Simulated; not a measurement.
Input:

Input:
```yaml
crystal:
  periodic: [false, false, false]
  atoms:
    - {symbol: C, position_ang: [-0.00000000, -0.00000000, -1.56301822]}
    - {symbol: Br, position_ang: [0.00000000, 0.00000000, 0.26794598]}
basis:
  gaussian:
    orbitals: def2-TZVPD
hamiltonian:
  xc: {name: SVWN5}
total_charge: -1
magnetization: {spin_polarized: true, initial_magnetization: 2}
```

Q: What final total energy does it print?

A: -2608.24242 Eh (SVWN5/def2-TZVPD). The basis has 94 functions.

This state (charge -1, triplet) is run at the relaxed geometry of the species with charge 0 and multiplicity 2.
